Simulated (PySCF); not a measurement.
Al(H)(F)2(AsH3) (AlAsF2H4), SMILES [AsH3].[AlH]([F])[F] (of its parts, which are bonded in the computed structure), neutral, multiplicity 1.

Geometry optimised at B3LYP-D3(BJ)/def2-SVP. The structure was generated by enumeration; whether it is a known compound was not checked.

Method: PBE/def2-TZVP in PySCF.

Isolated molecule, no solvent.

Computed frontier levels, gap, dipole moment and polarisability:
```yaml
highest_occupied_level: -7.33 eV
lowest_empty_level: -1.44 eV
orbital_gap: 5.89 eV
dipole_moment: 4.48 D
quadrupole, principal values (traceless, Buckingham form, about the centre of nuclear charge): -4.68, -0.47, 5.15 D·Å
mean_static_polarisability: 57.8 bohr³ (8.56 Å³)
polarisability_principal_values: 51.4, 52.4, 69.5 bohr³
```
